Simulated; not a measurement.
The numbers below are computed, except where a source is named.
Kinetic energies: the exact non-interacting value of the Kohn-Sham orbitals and orbital-free approximations, as 100 (|E| - |E exact|)/|E exact|, negative where the magnitude is too small. Species: Sb3+ [Kr] 4d10 5s2; Ac+ [Rn] 7s2; H 1s1; Cs+ [Xe]. Level of theory: non-relativistic Kohn-Sham, PBE, spin-polarised, spherical densities, point nucleus (a radial shooting solver on a logarithmic mesh with Libxc functionals). Every spin shell is full or empty, so the densities are truly spherical. Functionals are evaluated on that one density, not self-consistently.

functional          Sb3+      Ac+         H      Cs+
exact (hartree)  6311.25  23720.9  0.494812  7553.29
Thomas-Fermi       -5.26    -4.45     -8.99    -5.17
von Weizsacker    -58.69   -65.85     0.00   -59.72
TF + vW           +36.05   +29.71    +91.01   +35.11
TF + vW/9          -0.67    -0.65     +2.12    -0.69
TF + vW/5          +3.00    +2.38    +11.01    +2.89
LC94               +0.07    +0.04     +1.69    +0.05
APBEK              +0.13    +0.06     +1.56    +0.09
revAPBEK           +0.30    +0.19     +2.46    +0.26
Thakkar            -0.57    -0.79     +1.92    -0.63
Pearson            -0.91    -0.79     -2.89    -0.91
LKT               +19.06   +15.30    +61.68   +18.48
PG1               +14.97   +11.91    +54.24   +14.49
DePristo-Kress     -0.09    -0.19     +1.98    -0.13

Cost: 4 timed runs behind this needed 0.05 to 0.29 s of wall time each, on one thread of Arm Neoverse V2. The hosts were shared, so the times are rough.
